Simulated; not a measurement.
Trial structure: WCl5 (intended: SMILES [Cl][W]([Cl])([Cl])([Cl])[Cl]), every atom displaced at random, sigma 0.20 A.

```xyz
6

W     -0.1707    -0.0163    -0.2262
Cl     1.9294    -0.3680    -1.1263
Cl     0.9996    -1.0707     1.6073
Cl    -0.9660     0.9932    -1.6961
Cl    -1.7208    -1.2293     0.0330
Cl    -0.0715     1.6912     1.4082
```
Charge 0, spin multiplicity 2.

Problem. What does the optimisation end at, by B3LYP (VWN5)/def2-TZVP with def2 ECPs, unrestricted as run?

Solution. After 10 energy evaluations the energy has fallen by 74.9 kcal/mol and the intended bonds are there. The end point (C2v): minimum.

Final geometry:
```xyz
6

W     -0.0312    -0.0253     0.0003
Cl     1.8298    -0.3512    -1.2469
Cl     0.9724    -1.1823     1.7593
Cl    -0.9703     1.1846    -1.7589
Cl    -1.7532    -1.4744    -0.0237
Cl    -0.0474     1.8487     1.2698
```

At the end point <S²> = 0.75. Spin–orbit coupling is left out, which matters for heavy atoms. The multiplicity was held at 2; other spin states were not compared, and one may lie lower. Bonds are judged by distance (1.2 times the sum of covalent radii, 1.32 for bridging hydrogen, 1.5 where pieces are held stiffly; atoms across a flat four-ring of two O, N, S or halogen bridges, and doubly bridged s-block atoms, are not joined).
